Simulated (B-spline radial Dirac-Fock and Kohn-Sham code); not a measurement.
**Lr⁵⁰⁺: scattering cross sections and density moments**

System: lawrencium as Lr⁵⁰⁺ in the configuration [Kr] 4d10 4f7.

The run's input, task.json:

```json
{"items": [{
  "Z": 103,
  "q": 50,
  "cfg": [[1, 0, 2], [2, 0, 2], [2, 1, 6], [3, 0, 2], [3, 1, 6], [3, 2, 10], [4, 0, 2], [4, 1, 6], [4, 2, 10], [4, 3, 7]],
  "A": 266,
  "rrms": 5.9465,
  "do": ["scatter"],
  "s": [0.0, 0.06, 0.07, 0.09, 0.1, 0.12, 0.15, 0.18, 0.21, 0.25, 0.3, 0.36, 0.43, 0.51, 0.61, 0.73, 0.87, 1.04, 1.25, 1.49, 1.78, 2.12, 2.54],
  "pz": [0, 0.1, 0.2, 0.3, 0.4, 0.5, 0.6, 0.8, 1.0, 1.2, 1.4, 1.6, 1.8, 2.0, 2.5, 3.0, 4.0, 5.0, 7.0, 10.0, 15.0, 20.0, 30.0, 40.0, 60.0, 100.0],
  "hv_scatter": [1000, 5000, 8047.8, 17479.3, 30000, 100000, 200000, 1000000]
}]}
```

Run with: `python xray_run.py task.json out`

Calculated with a radial atomic solver, using Dirac-Fock orbitals of the configuration average with a finite nucleus.

| Quantity | Value |
| --- | --- |
| Sum of ⟨r⟩ | 9.399 bohr |
| Sum of ⟨r²⟩ | 2.452 bohr² |
| Sum of ⟨1/r⟩ | 891.42 per bohr |
| Langevin diamagnetic susceptibility | -1.94 × 10⁻⁶ cm³/mol |
| Lamb shielding (α²/3)Σ⟨1/r⟩ | 15820 ppm |

Coherent scattering is the Thomson cross section weighted by f₀², without anomalous dispersion; incoherent scattering is Klein-Nishina weighted by S. The Lamb formula is the non-relativistic shielding expression. Electron correlation is left out. A dash stands where the photon energy is too low for the impulse approximation behind that column.

| hν (keV) | coherent (b) | incoherent (b) | incoherent per electron (b) |
| --- | --- | --- | --- |
| 1 | 1865 | – | – |
| 5 | 1770 | – | – |
| 8.0478 | 1630 | – | – |
| 17.4793 | 1093 | – | – |
| 30 | 622.1 | 9.769 | 0.184 |
| 100 | 114.6 | 17.90 | 0.338 |
| 200 | 36.16 | 18.01 | 0.340 |
| 1000 | 1.899 | 10.90 | 0.206 |

Incoherent scattering overtakes coherent scattering between 200 and 1000 keV.
